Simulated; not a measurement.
Species: Ra LXXXIII. Configuration: [He] 2s2 2p2.

All-electron calculation, scalar-relativistic Kohn-Sham, LB94 model potential, spin-polarised, spherical densities, finite nucleus; open shells are filled with parallel spins first (spin-orbit coupling, left out, can overturn this in heavy ions); Fermi nuclear charge, rms radius 5.7211 fm. Program: a radial shooting solver on a logarithmic mesh with Libxc functionals.

Energy parts (eV):
kinetic: 434589.44
electron-nucleus: -790090.54
Hartree: 11923.49
(The LB94 potential has no energy functional, so no total or exchange-correlation energy is given.)

Orbitals (lengths in bohr, moments of r in powers of bohr; r(max) is where P^2 peaks):
orbital  occ.  eigenvalue (eV)  <1/r>    r(max)
1s up       1        -114734.9  113.8  0.008770
1s down     1        -114750.8  113.8  0.008770
2s up       1        -28347.40  27.62   0.05071
2s down     1        -28261.75  27.60   0.05072
2p up       2        -25467.45  23.62   0.04243
2p down     0        -25386.65  23.63   0.04240
3s up       0        -12012.11  11.42    0.1343
3s down     0        -11984.48  11.40    0.1345
3p up       0        -11169.52  10.26    0.1326
3p down     0        -11144.35  10.25    0.1328

The highest occupied level is 2p up at -25467 eV. The electron density at the nucleus is 4.715e+06 e/bohr^3 (large components only).

Timing: the run behind this took 0.14 s (wall time) on one thread (processor not recorded).
